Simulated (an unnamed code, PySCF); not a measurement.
Here is a job for PySCF.
```python
from pyscf import gto, scf, cc

mol = gto.M(
    atom='''
C    -0.00315599    0.15499744    0.00211695
O     0.17039265    1.34242476    0.01690963
O    -1.22753391   -0.39207402    0.00355055
H    -1.90744240    0.29943580    0.01779441
C     1.07040744   -0.89412184   -0.01979608
H     2.04770176   -0.42261924   -0.02046975
H     0.96302272   -1.53432562    0.85236222
H     0.95033928   -1.51055050   -0.90729357
''',
    basis='sto-3g',
    verbose=3,
)

mf = scf.RHF(mol)
mf.kernel()

mycc = cc.CCSD(mf, frozen=4)
mycc.kernel()
et = mycc.ccsd_t()
print('E(CCSD(T)) = %.10f' % (mycc.e_tot + et))
```

**Question.** Convert this to an input for the unnamed code.

**Answer.** This is not unique; one that fits is 
Unnamed-code input:
```yaml
crystal:
  periodic: [false, false, false]
  atoms:
    - {symbol: C, position_ang: [-0.00315599, 0.15499744, 0.00211695]}
    - {symbol: O, position_ang: [0.17039265, 1.34242476, 0.01690963]}
    - {symbol: O, position_ang: [-1.22753391, -0.39207402, 0.00355055]}
    - {symbol: H, position_ang: [-1.90744240, 0.29943580, 0.01779441]}
    - {symbol: C, position_ang: [1.07040744, -0.89412184, -0.01979608]}
    - {symbol: H, position_ang: [2.04770176, -0.42261924, -0.02046975]}
    - {symbol: H, position_ang: [0.96302272, -1.53432562, 0.85236222]}
    - {symbol: H, position_ang: [0.95033928, -1.51055050, -0.90729357]}
basis:
  gaussian:
    orbitals: STO-3G
magnetization: {spin_polarized: false}
correlation: {method: ccsd_t, electrons: outside_noble_gas}
accuracy: high
```

Both were run: PySCF gave -225.050207 Eh and the unnamed code -225.050207 Eh, 0.000 mEh apart.
